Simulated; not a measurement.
`C[Se]BCl` and `C[Se][InH][Cl]` differ in one element.

PBE0-D4/def2-TZVP geometries, multiplicity 1. Each molecule was computed in one conformer, which needn't be the lowest.

Elements past krypton have def2 core potentials. Scalar relativity is left out up to krypton.

```csv
property,`C[Se]BCl`
LUMO energy (B3LYP/def2-TZVPP) / eV,-1.39
HOMO energy (PBE/def2-TZVPP) / eV,-6.24
HOMO–LUMO gap (PBE0/def2-TZVPP) / eV,6.09
LUMO energy (ωB97M-V/def2-TZVPP) / eV,0.74
HOMO–LUMO gap (B3LYP/def2-TZVPP) / eV,5.69
HOMO–LUMO gap (ωB97M-V/def2-TZVPP) / eV,10.14
```

(1) Give the same properties after the change, and the shifts. (Estimate.)

Results:

(1) The program gave:
```tsv
property	`C[Se][InH][Cl]`	shift
LUMO energy (B3LYP/def2-TZVPP) / eV	-1.85	-0.46
HOMO energy (PBE/def2-TZVPP) / eV	-5.91	0.33
HOMO–LUMO gap (PBE0/def2-TZVPP) / eV	5.39	-0.70
LUMO energy (ωB97M-V/def2-TZVPP) / eV	-0.09	-0.83
HOMO–LUMO gap (B3LYP/def2-TZVPP) / eV	4.93	-0.76
HOMO–LUMO gap (ωB97M-V/def2-TZVPP) / eV	9.01	-1.13
```

With PBE0 the HOMO rises by 0.32 eV and the LUMO falls by 0.38 eV, so the gap narrows by about 0.70 eV. PBE moves the HOMO by 0.33 eV and ωB97M-V by 0.30 eV.

B3LYP here is the variant with VWN-RPA as its local correlation; programs differ in this.

Spin–orbit coupling is left out; it splits and shifts lone-pair levels of the heavy atoms by tenths of an eV.

Positive LUMOs are unbound, so they and the gaps depend on the basis.

Wall times of runs on species here (8 atoms): PBE0-D4/def2-TZVPP single point (2 runs), 2.4 to 4.2 s each; B97M-V/def2-TZVPP single point (2 runs), 7 to 12 s each; PBE0-D4/def2-TZVP relaxation (2 runs), 32 to 76 s each; PBE0-D4/def2-TZVP vibrational analysis (2 runs), 91 s to 2.7 min each. They ran on 4 threads of Arm Neoverse V1 (where recorded). Some hosts were shared, so the times are rough. The program was a development build.
